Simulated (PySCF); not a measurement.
Predicted spectroscopic data

- coordinates at the PBE0-D3(BJ)/def2-SVP level
- PBE0/pcSseg-1 with gauge-including orbitals
- code: PySCF 2.14
- gas phase, averaged over atoms made equivalent by symmetry, fast rotation or ring inversion, one conformer, relativity neglected

Referencing at the same level of theory: ¹H and ¹³C vs TMS. Where no couplings were computed, multiplicities follow the n + 1 count of equivalent neighbours, and m marks all less simple cases (inequivalent or close neighbours, rings, F or P nearby). Shifts are as computed. Against solution values, carbons near 30 ppm lie about +2 ppm off and those near 130 ppm about +5 ppm. Of 1211 compounds with measured shifts, 218 miss one by over three times the rms of a fit or turn the order of signals round; such compounds aren't used in these exercises. OH and NH positions are gas-phase values without hydrogen bonding to other molecules.

**1.** `Cc1ccc(CN)cc1`, C8H11N. ¹H NMR (400 MHz, computed): δ 7.28 (m, 2H), 7.20 (m, 2H), 3.51 (s, 2H), 2.36 (s, 3H), 0.28 (br s, 2H). ¹³C{¹H} NMR (computed): δ 149.6, 141.3, 135.3, 133.1, 51.7, 22.9.

**2.** `C1=CC(NCC)=CC=C1`, C8H11N. ¹H NMR (400 MHz, computed): δ 7.24 (m, 2H), 6.71 (t, 1H), 6.44 (d, 2H), 2.88 (q, 2H), 2.62 (br s, 1H), 1.33 (t, 3H). ¹³C{¹H} NMR (computed): δ 151.7, 135.0, 121.1, 114.6, 38.5, 16.2.

Run times: of two timed runs behind this (PBE0/pcSseg-1 NMR shielding; inputs of 20 atoms), the shorter took 35 s of wall time and the longer 36 s, on one thread (processor not recorded).
